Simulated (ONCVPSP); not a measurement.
Building the ONCV potential for Be (Z = 4) (PBE, scalar-relativistic).

The input file (ONCVPSP 4.0.1):

```
# ATOM AND REFERENCE CONFIGURATION
# atsym  z   nc   nv     iexc    psfile
  Be 4.00    1    1        4      upf
#
#   n    l    f
    1    0    2.00
    2    0    2.00
#
# PSEUDOPOTENTIAL AND OPTIMIZATION
# lmax
    2
#
#   l,   rc,      ep,       ncon, nbas, qcut
    0    2.00    0.00    4    7    2.90
    1    2.10    0.34    4    9    3.50
    2    2.10    0.16    4    8    5.30
#
# LOCAL POTENTIAL
# lloc, lpopt,  rc(5),   dvloc0
    4    5    1.45    0.00
#
# VANDERBILT-KLEINMAN-BYLANDER PROJECTORs
# l, nproj, debl
    0    2    2.50
    1    2    2.70
    2    2    3.50
#
# MODEL CORE CHARGE
# icmod, fcfact, rcfact
    2    0.70    0.85
#
# LOG DERIVATIVE ANALYSIS
# epsh1, epsh2, depsh
   -2.00    5.00    0.02
#
# OUTPUT GRID
# rlmax, drl
    6.00    0.01
#
# TEST CONFIGURATIONS
# ncnf
    4
# nvcnf
#   n    l    f
    1
    2    0    1.00
#
    1
    2    0    1.50
#
    2
    2    0    1.00
    2    1    1.00
#
    2
    2    0    0.00
    2    1    2.00
#
```

Command:

```bash
oncvpsp.x < Be.dat > Be.out
```

Resulting log (shortened: citation, most of the input echo, consistency checks and plot data are left out):

```
ONCVPSP  (Optimized Norm-Conservinng Vanderbilt PSeudopotential)
scalar-relativistic version 4.0.1

#   n    l    f        energy (Ha)
    1    0    2.00    -3.9032592E+00
    2    0    2.00    -2.0615309E-01

Reference configufation results
  iterations    23
  all-electron total energy (Ha)   -1.46328711D+01

Begin loop to  construct optimized pseudo wave functions
and semi-local pseudopoentials for all angular momenta

   Wellstate for l =  0  n =  4
     eigenvalue =   2.2938
     asymptotic potential =   2.7938
     half-point radius =  3.6725

Calculating optimized projector #   1

 for l=   0

    Fraction of norm inside rc  0.337138
    Optimizing pswf for qcut=   2.90 a_B^-1,  ecut=   4.21 Ha
    Residual kinetic energy error=  1.93D-03 Ha

    Energy error per electron        Cutoff
         Ha          eV             Ha
         0.01000     0.27211        1.96
         0.00100     0.02721        5.51
         0.00010     0.00272       25.01
         0.00001     0.00027       30.81

Calculating optimized projector #   2

 for l=   0

    Fraction of norm inside rc  0.153882
    Optimizing pswf for qcut=   2.90 a_B^-1,  ecut=   4.21 Ha
    Residual kinetic energy error=  7.90D-02 Ha

    Energy error per electron        Cutoff
         Ha          eV             Ha
         0.01000     0.27211        7.07
         0.00100     0.02721       28.02
         0.00010     0.00272       38.36
         0.00001     0.00027       43.97

WARNING wellstate: moderately localized bound state found for n= 2 l=  1
WARNING scattering state with energy  0.05000000
WARNING will be used for the first projector

   Wellstate for l =  1  n =  3
     eigenvalue =   0.0500
     asymptotic potential =   0.5500
     half-point radius = 23.3861

   Wellstate for l =  1  n =  4
     eigenvalue =   2.7500
     asymptotic potential =   3.2500
     half-point radius =  3.2778

Calculating optimized projector #   1

 for l=   1

    Fraction of norm inside rc  0.068616
    Optimizing pswf for qcut=   3.50 a_B^-1,  ecut=   6.13 Ha
    Residual kinetic energy error=  2.89D-04 Ha

    Energy error per electron        Cutoff
         Ha          eV             Ha
         0.01000     0.27211        2.18
         0.00100     0.02721        4.74
         0.00010     0.00272       11.51
         0.00001     0.00027       55.79

Calculating optimized projector #   2

 for l=   1

    Fraction of norm inside rc  0.285900
    Optimizing pswf for qcut=   3.50 a_B^-1,  ecut=   6.13 Ha
    Residual kinetic energy error=  1.41D-01 Ha

    Energy error per electron        Cutoff
         Ha          eV             Ha
         0.01000     0.27211        9.89
         0.00100     0.02721       63.32
         0.00010     0.00272       78.97
         0.00001     0.00027       97.00

   Wellstate for l =  2  n =  3
     eigenvalue =   0.1600
     asymptotic potential =   0.6600
     half-point radius =  9.6432

   Wellstate for l =  2  n =  5
     eigenvalue =   3.6600
     asymptotic potential =   4.1600
     half-point radius =  3.5060

Calculating optimized projector #   1

 for l=   2

    Fraction of norm inside rc  0.017233
    Optimizing pswf for qcut=   5.29 a_B^-1,  ecut=  14.00 Ha
    Residual kinetic energy error=  5.02D-08 Ha

    Energy error per electron        Cutoff
         Ha          eV             Ha
         0.01000     0.27211        0.82
         0.00100     0.02721        1.93
         0.00010     0.00272        4.04
         0.00001     0.00027        7.19

Calculating optimized projector #   2

 for l=   2

    Fraction of norm inside rc  0.196758
    Optimizing pswf for qcut=   5.29 a_B^-1,  ecut=  14.00 Ha
    Residual kinetic energy error=  1.02D-03 Ha

    Energy error per electron        Cutoff
         Ha          eV             Ha
         0.01000     0.27211        7.95
         0.00100     0.02721       13.86
         0.00010     0.00272       26.58
         0.00001     0.00027       64.69

Construct Vanderbilt / Kleinmman-Bylander projectors

B matrix Hermiticity error, ll=   0
   1   2   -5.2676E-05

  Orthonormal projector coefficients  3.4602E+00  8.4978E-01

B matrix Hermiticity error, ll=   1
   1   2    6.0185E-06

  Orthonormal projector coefficients -2.4674E+00 -7.3782E-01

B matrix Hermiticity error, ll=   2
   1   2   -1.1612E-05

  Orthonormal projector coefficients -7.3872E-01 -9.1466E-02

Model core correction analysis
  based on d2Exc/dn_idn_j

d2excae - all-electron derivatives

   -4.636364D-02

d2excps - pseudofunction derivatives with no core correction

   -4.796460D-02

rms 2nd derivative error    1.600962E-03

amplitude prefactor, scale prefactor
   16.8761    1.1076

d2excps - pseudofunction derivatives with core correction

   -4.685632D-02

rms 2nd derivative error    4.926763E-04

Pseudoatom total energy   -1.009556

Diagnostic tests using Vanderbilt-Kleinman-Bylander pseudopotentials
  1 or more projectors used as specified by nproj input data

   l    rcore       rmatch      e in        delta e   norm test  slope test

   0   2.0072055   2.0681486  -0.2061531  -0.0000006   1.0000074   1.0000843
   0   2.0072055   2.0681486   2.2938469   0.0000189   1.0000884   1.0000884

   1   2.1055991   2.1695296   0.0500000   0.0000003   1.0000052   1.0000052
   1   2.1055991   2.1695296   2.7500000   0.0000273   1.0000239   1.0000239

   2   2.1055991   2.1695296   0.1600000   0.0000030   1.0000069   1.0000069
   2   2.1055991   2.1695296   3.6600000   0.0000267   1.0000968   1.0000968

 Testing for bound ghosts
   n   l    E NL Schr. Eq   E Basis Diag.   E Cutoff

   1   0       -0.206154       -0.197513     46.30

   2   1       -0.074166       -0.056631     88.89

 Testing for highly-localized positive-energy ghosts
       l    <radius>/rc     E Basis Diag.   E Cutoff

Test configuration 0

   n   l     f        eae           eps        diff
   1   0  2.0000   -3.90325919
   2   0  2.0000   -0.20615309   -0.20615373   -6.45D-07

    Total energies and differences
      AE_ref= -1.46328711D+01  AE_tst= -1.46328711D+01  dif=  0.00D+00
      PS_ref= -1.00955598D+00  PS_tst= -1.00955598D+00  dif=  6.44D-15
      PSP excitation error= -6.44D-15

Test configuration 1

   n   l     f        eae           eps        diff
   1   0  2.0000   -4.32864212
   2   0  1.0000   -0.50348368   -0.50326643    2.17D-04

    Total energies and differences
      AE_ref= -1.46328711D+01  AE_tst= -1.42818952D+01  dif=  3.51D-01
      PS_ref= -1.00955598D+00  PS_tst= -6.58669877D-01  dif=  3.51D-01
      PSP excitation error=  8.98D-05

Test configuration 2

   n   l     f        eae           eps        diff
   1   0  2.0000   -4.10095771
   2   0  1.5000   -0.34904321   -0.34896199    8.12D-05

    Total energies and differences
      AE_ref= -1.46328711D+01  AE_tst= -1.44946650D+01  dif=  1.38D-01
      PS_ref= -1.00955598D+00  PS_tst= -8.71365026D-01  dif=  1.38D-01
      PSP excitation error=  1.52D-05

Test configuration 3

   n   l     f        eae           eps        diff
   1   0  2.0000   -3.95544474
   2   0  1.0000   -0.22655532   -0.22694732   -3.92D-04
   2   1  1.0000   -0.09315356   -0.09335236   -1.99D-04

    Total energies and differences
      AE_ref= -1.46328711D+01  AE_tst= -1.45001177D+01  dif=  1.33D-01
      PS_ref= -1.00955598D+00  PS_tst= -8.76692318D-01  dif=  1.33D-01
      PSP excitation error= -1.10D-04

Test configuration 4

psatom: WARNING lschvkbb convergence error n,l,iter=   2   1   2
ea(ii),et,emin,emax -6.370456E-01 -5.733411E-01 -5.733411E-01 -5.733411E-01
run_config: WARNING for fully non-local PS atom, stg. 2
 WARNING no output for configuration 5
```

The run took about 2.1 s on one core of a shared server CPU.
